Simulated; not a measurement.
Reactions of `C[N](C)[Ga]([NH2])[OH]`.

Calculated with an electronic-structure code (gas phase, PBE0-D4/def2-TZVP geometries, no zero-point term in ΔE). CCSD(T)/CBS is the MP2 limit (def2-TZVPP, def2-QZVPP) plus CCSD(T) − MP2 in def2-TZVPP, frozen cores. This one scheme is used for every species. Functionals use def2-TZVPP. No spin–orbit coupling; open shells (•) take unrestricted orbitals. For Ga outer-core shells are correlated without core-valence functions, which leaves a few kJ/mol of doubt a bond. Scalar relativity is left out up to krypton. One conformer a species, not always the lowest.

```
                                                        reaction  r2SCAN-D4 (kJ/mol)  CCSD(T)/CBS(def2) (kJ/mol)
  `C[N](C)[Ga]([NH2])[OH]` + H₂S → `C[N](C)[Ga]([OH])[SH]` + NH₃                 -65                         -59
          `C[N](C)[Ga]([NH2])[OH]` → `[NH2][Ga][OH]`• + `C[N]C`•                 307                         359
`C[N](C)[Ga]([NH2])[OH]` + NH₃ → `C[N](C)[Ga]([NH2])[NH2]` + H₂O                  30                          22
 `C[N](C)[Ga]([NH2])[OH]` + NH₃ → `[NH2][Ga]([NH2])[OH]` + `CNC`                  -1                           0
```

Largest T1 diagnostic: 0.016, for `[NH2][Ga][OH]`•.

Wall times of runs on species here: PBE0-D4/def2-TZVP vibrational analysis (8 runs), 0.8 s to 4.1 min each. They ran on 2 to 4 threads of AMD EPYC 7R13 or Arm Neoverse V2 (where recorded), plus one NVIDIA H100 GPU for one of the runs. Some shared hosts and GPUs; development build.
